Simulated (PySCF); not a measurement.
**Indirect couplings**

Geometry:
| atom | x (Å) | y (Å) | z (Å) |
| --- | --- | --- | --- |
| Cu1 | 0.040 | 0.130 | -1.415 |
| N2 | 0.075 | 0.157 | 0.520 |
| C3 | -0.358 | -0.835 | 1.343 |
| C4 | -0.149 | -0.415 | 2.634 |
| N5 | 0.400 | 0.811 | 2.481 |
| N6 | 0.533 | 1.151 | 1.215 |
| H7 | -0.779 | -1.760 | 0.958 |
| H8 | -0.340 | -0.868 | 3.602 |
| H9 | 0.703 | 1.462 | 3.198 |
| C10 | -0.016 | 0.041 | -3.320 |
| H11 | -1.049 | -0.031 | -3.705 |
| H12 | 0.534 | -0.834 | -3.710 |
| H13 | 0.438 | 0.938 | -3.780 |

Indirect spin–spin couplings were computed at PBE/pcJ-1 (pcSseg-1 on Cu) (spin–dipole term only in couplings to heteroatoms) (PySCF 2.14) on a PBE0-D3(BJ)/def2-SVP structure, for the isolated molecule, without vibrational or relativistic corrections. Couplings are averaged over pairs made equivalent by symmetry, fast rotation or ring inversion, so a value needn't be that of the named pair in this geometry, while other rotamers aren't included; one pair stands for each set, and the list holds a selection of those of at least 0.8 Hz over up to four bonds.

Isotopes: 13C, 1H, 15N.

| pair | bonds | J (Hz) |
| --- | --- | --- |
| N2, C3 | 1 | 3.6 |
| N2, N6 | 1 | -18.1 |
| C3, C4 | 1 | 67.5 |
| C3, H7 | 1 | ? |
| C4, N5 | 1 | -11.0 |
| C4, H8 | 1 | ? |
| N5, N6 | 1 | -17.3 |
| N5, H9 | 1 | ? |
| C10, H11 | 1 | 116.3 |
| N2, H7 | 2 | -8.8 |
| N2, C10 | 2 | -9.5 |
| C3, N5 | 2 | -8.6 |
| C3, N6 | 2 | 2.8 |
| C3, H8 | 2 | 11.6 |
| C4, N6 | 2 | ? |
| C4, H7 | 2 | ? |
| C4, H9 | 2 | 10.5 |
| N5, H8 | 2 | -5.7 |
| N6, H9 | 2 | ? |
| H11, H12 | 2 | -11.4 |
| N2, H8 | 3 | ? |
| C3, H9 | 3 | 5.7 |
| N5, H7 | 3 | -4.2 |
| H7, H8 | 3 | 1.5 |
| H8, H9 | 3 | 1.5 |
| N5, C10 | 4 | ? |

Estimate the withheld couplings, with signs.

Answers


- 1J(C3,H7) = 197.9 Hz (bond length 1.086 Å)
- 1J(C4,H8) = 192.0 Hz (bond length 1.086 Å)
- 1J(N5,H9) = -103.6 Hz (bond length 1.014 Å)
- 2J(C4,N6) = 1.2 Hz (angle at N5 113°)
- 2J(C4,H7) = 16.7 Hz (angle at C3 131°)
- 2J(N6,H9) = -10.2 Hz (angle at N5 119°)
- 3J(N2,H8) = -2.5 Hz (dihedral angle 180°)
- 4J(N5,C10) = -0.8 Hz

Run time: the PBE/pcJ-1 Cu:pcSseg-1 indirect spin-spin coupling run behind this (13 atoms in its input) needed 70 s of wall time on one thread of Intel Xeon Platinum 8488C, with a peak memory of 1.1 GiB. The host was shared, so the time is rough.
